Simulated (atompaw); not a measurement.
## LDA (PW92) PAW (atompaw) dataset for californium, scalar-relativistic all-electron reference.

Cf, PAW, made with atompaw 4.2.0.5 (LDA (PW92), scalar-relativistic). Core [Xe] 4f14 5d10, reference 5f10 6s2 6p6 6d0 7s2 7p0. Waves: 6s (bound): rc 1.45 bohr; 7s (bound): rc 3.00 bohr; 6p (bound): rc 1.80 bohr; 7p (bound, empty): rc 2.65 bohr; 6d (bound, empty): rc 3.00 bohr; 6d channel at 10.19 Ry: rc 3.00 bohr; 5f (bound): rc 1.60 bohr; 5f channel at 4.05 Ry: rc 1.60 bohr. Local part: bessel scheme, radius 2.80 bohr. Core correction: smooth core density matched at 2.45 bohr. Augmentation charge: sinc compensation charge, radius 2.90 bohr; PAW radius 3.00 bohr; waves and projectors: custom rrkj vanderbiltortho.

Calculated quality:

* Cutoffs needed: 80 Ry and 120 Ry (the cutoffs (Ry, on a coarse ladder) from which the occupation-weighted sum of valence levels, in a spherical-Bessel basis at the reference potential, stays within 10 and 1 mRy of its value at 400 Ry)
* Ghost test: no extra level below or beside the all-electron valence levels (s, p, d, f tested) (spherical-Bessel basis up to 400 Ry, 20 bohr box)
* Lowest eigenvalue of the overlap operator: 0.06 (p channel)
* Overlap eigenvalues printed by atompaw (projector basis): 0.0232, 0.0709, 0.0807, 0.273, 8.4, 12.1, 15.7, 47.1
* Share of each valence orbital outside the PAW sphere: 6s 0 %, 7s 72 %, 6p 3 %, 7p 95 %, 6d 59 %, 5f 2 %

Generation and tests took about 13 s on one core of a shared server CPU.
